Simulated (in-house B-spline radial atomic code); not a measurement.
**Binding energies in Cr8+**

NIST's tabulated ground configuration is [Ne] 3s2 3p4; each binding energy is the energy of the ion with one electron taken from that subshell, relaxed, less that of the parent. Computed with an all-electron radial atomic-structure program (B-spline basis): Dirac-Hartree-Fock, average of configuration, Fermi nucleus of rms radius 3.6452 fm. Energies include first-order Breit, QED and recoil terms.

```csv
subshell,X-ray name,binding energy (eV),-ε (eV),relaxation (eV)
1s,K,6193.2,6229.9,27.9
2s,L1,899.9,907.2,6.7
3s,M1,245.3,246.1,0.7
3p,"M2,3",211.2,212.0,0.7
```

Relaxation = -ε minus the binding energy without Breit, QED and recoil terms.

What does it cost to remove both a 2s and a 3p electron?

1146.3 eV, which is 35.19 eV more than the two single binding energies together.

What does it cost to remove both a 3s and a 3p electron?

481.77 eV, which is 25.35 eV more than the two single binding energies together.

What does it cost to remove two 1s electrons?

12743 eV, which is 356.9 eV more than the two single binding energies together.

Timing: 16 timed runs behind this took 0.49 to 0.82 s of wall time each (median 0.55 s), on one thread (processor not recorded).
